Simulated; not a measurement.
Geometry optimisation, RHF/def2-SVP.

Input:

```yaml
crystal:
  periodic: [false, false, false]
  atoms:
    - { symbol: Al, position_ang: [0.025843, 0.206008, 0.209229] }
    - { symbol: C, position_ang: [0.023073, 0.170459, 2.168905] }
    - { symbol: H, position_ang: [-0.91419, -0.23298, 2.556233] }
    - { symbol: H, position_ang: [0.84839, -0.438812, 2.548331] }
    - { symbol: H, position_ang: [0.14775, 1.171707, 2.592873] }
    - { symbol: F, position_ang: [1.423567, 0.109392, -0.657152] }
    - { symbol: F, position_ang: [-1.363694, 0.304586, -0.667265] }
    - { symbol: H, position_ang: [-0.383137, -2.455798, 0.797878] }
    - { symbol: H, position_ang: [-0.235801, -1.978262, 1.306667] }
basis:
  gaussian: { orbitals: def2-SVP }
hamiltonian:
  xc: hf
relax:
  f_tol: 0.03
  max_steps: 50
output:
  orbitals: {}
```

Launched with:

```bash
$ dft run input.yaml --threads 1 --pin off --max-ram 2048MiB --backend cpu --events-out ev --progress --plain --runs-dir out
```

Question: Where does it end, and by what steps?

Answer: It converged. The force dipped under the threshold on the way, but the program's further checks kept it going. After 23 steps the energy has fallen by 0.226 eV; H9 moved furthest, 0.87 Å.

| step | energy less start (eV) | largest force component (eV/Å) | accepted |
| --- | --- | --- | --- |
| 0 | 0.0000 | 1.127 | yes |
| 1 | -0.1174 | 0.450 | yes |
| 2 | -0.1569 | 0.581 | yes |
| 3 | -0.1801 | 0.132 | yes |
| 4 | -0.1852 | 0.134 | yes |
| 5 | -0.1901 | 0.304 | yes |
| 6 | -0.1953 | 0.231 | yes |
| 7 | -0.2055 | 0.112 | yes |
| 8 | -0.2075 | 0.420 | yes |
| 9 | -0.2116 | 0.310 | yes |
| 10 | -0.2116 | 0.215 | no |
| 11 | -0.2153 | 0.129 | yes |
| 12 | -0.2174 | 0.267 | yes |
| 13 | -0.2198 | 0.089 | yes |
| 14 | -0.2215 | 0.038 | yes |
| 15 | -0.2157 | 0.687 | no |
| 16 | -0.2239 | 0.027 | yes |
| 17 | -0.2198 | 0.561 | no |
| 18 | -0.2247 | 0.125 | yes |
| 19 | -0.2256 | 0.006 | yes |
| 20 | -0.2237 | 0.383 | no |
| 21 | -0.2257 | 0.094 | yes |
| 22 | -0.2258 | 0.059 | yes |
| 23 | -0.2259 | 0.005 | yes |

```xyz
9
Properties=species:S:1:pos:R:3
Al 0.015 -0.021 0.404
C 0.035 0.393 2.297
H -0.893 0.089 2.787
H 0.870 -0.094 2.807
H 0.146 1.470 2.455
F 1.405 -0.250 -0.453
F -1.374 0.020 -0.487
H -0.674 -2.325 0.428
H 0.042 -2.426 0.618
```

Whether the end is a true minimum wasn't checked by a vibrational analysis.

Time of the run: 43 s on 1 thread of Intel(R) Xeon(R) Platinum 8488C (Sapphire Rapids), with other jobs on the host, peak memory 0.16 GiB.
